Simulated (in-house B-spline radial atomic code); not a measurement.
RPA and G0W0 for No, [Rn] 5f14 7s2, as one setting changes: the share of exact exchange in the PBE hybrid start. A dash marks a level of low quasi-particle weight. Computed with an all-electron radial atomic-structure program (B-spline basis): all electrons, scalar-relativistic (spin-free one-electron X2C), finite nucleus, each spin shell either full or empty, empty states to l = 9 with an (l + 1/2)⁻⁴ tail; G0W0 by contour deformation at full frequency.

Without the two-electron picture change, the correlation of inner shells comes somewhat too large for so heavy an element.

```tsv
share of exact exchange in the PBE hybrid start	mean-field level (eV)	G0W0 level (eV)	RPA correlation (Eh)
0	-4.095	-	-9.9714
0.1	-4.317	7s -6.682	-9.8958
0.2	?	?	?
0.3	-4.760	7s -6.711	-9.7533
0.4	-4.980	7s -6.709	-9.6857
0.5	?	?	?
0.6	-5.415	7s -6.687	-9.5565
0.7	-5.631	7s -6.672	-9.4947
0.8	-5.844	7s -6.655	-9.4345
0.9	-6.056	7s -6.636	-9.3758
1	-6.266	7s -6.617	-9.3185
```

Q: What belongs in the row for 0.5?

A: mean-field level (eV): -5.198; G0W0 level (eV): 7s -6.700; RPA correlation (Eh): -9.6201.

Q: What belongs in the row for 0.2?

A: mean-field level (eV): -4.539; G0W0 level (eV): 7s -6.704; RPA correlation (Eh): -9.8232.

Timing: 7 timed runs behind this took 33 to 35 s of wall time each (median 34 s), on one thread (processor not recorded).
